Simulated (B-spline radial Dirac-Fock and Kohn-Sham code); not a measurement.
Photoelectron lines of Ra at 120 eV

System: neutral radium, [Rn] 7s2.

The run's input, task.json:

```json
{"items": [{
  "Z": 88,
  "q": 0,
  "cfg": [[1, 0, 2], [2, 0, 2], [2, 1, 6], [3, 0, 2], [3, 1, 6], [3, 2, 10], [4, 0, 2], [4, 1, 6], [4, 2, 10], [4, 3, 14], [5, 0, 2], [5, 1, 6], [5, 2, 10], [6, 0, 2], [6, 1, 6], [7, 0, 2]],
  "A": 226,
  "rrms": 5.7211,
  "do": ["binding", "quiet", "photo"],
  "hv": [113.0, 120.0, 139.0, 417.0, 544.0, 2110.0, 3460.0, 4590.0, 4920.0, 5170.0, 5840.0, 9140.0, 9400.0, 13500.0, 15100.0, 15400.0, 20000.0, 45400.0, 65000.0, 66400.0, 81200.0, 91600.0, 124000.0, 141000.0]
}]}
```

Launch: `python xray_run.py task.json out`

Method: independent-particle photoionisation in a Dirac-Hartree-Slater potential with a Latter tail, all multipoles, thresholds from Dirac-Fock ΔSCF. Computed with an atomic code on a B-spline grid. The asymmetry parameter β is from the dipole term alone. Kinetic energies are from the vacuum level.

The last column is dσ/dΩ = σ/(4π) · [1 − (β/2) P₂(cos θ)] at θ = 0° from the beam of unpolarised light.

| subshell | electrons | binding (eV) | kinetic (eV) | σ (kb) | β | dσ/dΩ (kb/sr) |
| --- | --- | --- | --- | --- | --- | --- |
| 5d3/2 | 4 | 80.26 | 39.74 | 2000 | 1.15 | 67.3 |
| 5d5/2 | 6 | 74.67 | 45.33 | ? | ? | ? |
| 6s | 2 | 42.33 | 77.67 | 46.7 | 0.41 | 2.95 |
| 6p1/2 | 2 | 24.78 | 95.22 | 99.6 | 0.99 | 3.99 |
| 6p3/2 | 4 | 18.80 | 101.2 | 126 | -0.17 | 10.9 |
| 7s | 2 | 4.35 | 115.6 | 5.63 | 0.87 | 0.253 |

Question: What are σ and β for 5d5/2?

Answer: σ = 2250 kb, the largest of all subshells and 50 % of the total, and β = 1.58, which gives dσ/dΩ = 37.4 kb/sr.

At such low photon energies correlation between channels can change these cross sections by tens of per cent.

Run: 9.1 s of CPU time on 1 thread of Neoverse-V1 (shared host), peak memory 0.50 GiB.
